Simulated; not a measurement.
Input (CCSD(T)/aug-cc-pVDZ):

Input:
```yaml
crystal:
  periodic: [false, false, false]
  atoms:
    - {symbol: Ge, position_ang: [-0.01104719, -0.02428911, 0.76784213]}
    - {symbol: Br, position_ang: [1.09411213, -1.62548576, -0.38711500]}
    - {symbol: Br, position_ang: [-1.08401184, 1.64769295, -0.31491209]}
basis:
  gaussian:
    orbitals: aug-cc-pVDZ
total_charge: 1
magnetization: {spin_polarized: true, initial_magnetization: 1}
correlation: {method: ccsd_t, electrons: outside_noble_gas}
output: {forces: true}
```

End of the output:

```
WARN dft: RAYON_NUM_THREADS=1 ignored (pool sized by the plan → 1); use --threads N
Functional definition: HF
integrals: 0.30 GiB planned
1196 factors; integrals over basis functions are off by at most 5.2e-4 eV
mean field: 0.89 GiB planned
mean field evaluation 1: about -196460.8047 eV, gradient 1.6e1 eV
mean field evaluation 2: about -196460.8052 eV, gradient 1.6e1 eV
mean field evaluation 4: about -196462.7974 eV, gradient 1.9e0 eV
mean field evaluation 8: about -196462.8879 eV, gradient 2.1e-3 eV
mean field evaluation 16: about -196462.8844 eV, gradient 2.8e-1 eV
mean field evaluation 32: about -196460.6078 eV, gradient 6.3e-4 eV
mean field -196462.88794288 eV, -7219.8779645725 hartree, gradient 2.4e-6 eV, S^2 0.779242; 2 other end points of the search recorded, 0 dependent functions left out
determinant -196462.88794288 eV, -7219.8779645725 hartree, with singles and doubles -196471.72825540 eV, -7220.2028400653 hartree
determinant -196460.60781632 eV, -7219.7941714669 hartree, with singles and doubles -196469.80636954 eV, -7220.1322120627 hartree
determinant -196460.50061441 eV, -7219.7902318694 hartree, with singles and doubles -196469.67545762 eV, -7220.1274011385 hartree
42 core orbitals not correlated
reference -196462.88794288 eV, -7219.8779645725 hartree; 9, 8 occupied and 57, 58 virtual orbitals, 1196 factors
densities: 0.69 GiB planned
second order -8.08004380 eV of doubles, -0.00000000 eV of singles
coupled cluster: 0.44 GiB planned
cycle   1  -8.84698539 eV  change   -2.1e-1 eV  update   1.8e-2
cycle   2  -8.86011865 eV  change   -1.3e-2 eV  update   4.8e-3
cycle   3  -8.86109593 eV  change   -9.8e-4 eV  update   2.1e-3
cycle   4  -8.86235372 eV  change   -1.3e-3 eV  update   1.1e-3
cycle   5  -8.86263023 eV  change   -2.8e-4 eV  update   7.0e-4
cycle   6  -8.86303792 eV  change   -4.1e-4 eV  update   3.2e-4
cycle   7  -8.86301091 eV  change    2.7e-5 eV  update   1.2e-4
cycle   8  -8.86299551 eV  change    1.5e-5 eV  update   5.3e-5
cycle   9  -8.86297744 eV  change    1.8e-5 eV  update   2.0e-5
cycle  10  -8.86297439 eV  change    3.0e-6 eV  update   7.1e-6
cycle  11  -8.86297462 eV  change   -2.2e-7 eV  update   2.4e-6
cycle  12  -8.86297440 eV  change    2.2e-7 eV  update   9.6e-7
perturbative correction -0.35304023 eV, -0.0129739893 hartree
the calculation of the forces begins
mean field evaluation 64: about -196462.8879 eV, gradient 2.0e-5 eV
Total energy: -196472.10395751 eV, -7220.2166468634 hartree
Atom 0 at    -0.011047    -0.024289     0.767842 Å, force    -0.000705    -0.001550     0.049006 eV/Å
Atom 1 at     1.094112    -1.625486    -0.387115 Å, force     0.074710    -0.110966    -0.026968 eV/Å
Atom 2 at    -1.084012     1.647693    -0.314912 Å, force    -0.074005     0.112516    -0.022038 eV/Å
Dipole moment:    -0.004942    -0.010867     0.343528 e Å
```
